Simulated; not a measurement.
The structure below was handed to an optimiser as a first guess. GeH5Si (intended: SMILES [SiH3][GeH2]), reference geometry (rough xTB geometry).

```xyz
7

Si    -0.9582     0.0974    -0.0681
Ge     1.3557    -0.1716    -0.5691
H     -1.7338    -0.6883    -1.0298
H     -1.2876     1.5158    -0.2150
H     -1.3243    -0.3323     1.2848
H      1.8614    -1.3470     0.3309
H      2.0869     0.9259     0.2663
```
Charge 0, spin multiplicity 2.

Task: What does the optimisation end at, by PBE0/def2-TZVP, unrestricted?

Result: After 14 energy evaluations the energy has fallen by 5.34 kcal/mol and the intended bonds are there. The end point (Cs): minimum.

Final geometry:
Distances (Å): Si1–Ge2 2.370, Si1–H3 1.486, Si1–H4 1.486, Si1–H5 1.489, Ge2–H6 1.542, Ge2–H7 1.542; angles (°): Ge2–Si1–H3 108.7, Ge2–Si1–H4 108.8, Ge2–Si1–H5 112.7, H3–Si1–H4 109.2, H3–Si1–H5 108.7, H4–Si1–H5 108.7, Si1–Ge2–H6 114.7, Si1–Ge2–H7 114.7, H6–Ge2–H7 109.3.

At the end point <S²> = 0.75. Bonds are judged by distance (1.2 times the sum of covalent radii, 1.32 for bridging hydrogen, 1.5 where pieces are held stiffly; atoms across a flat four-ring of two O, N, S or halogen bridges, and doubly bridged s-block atoms, are not joined).
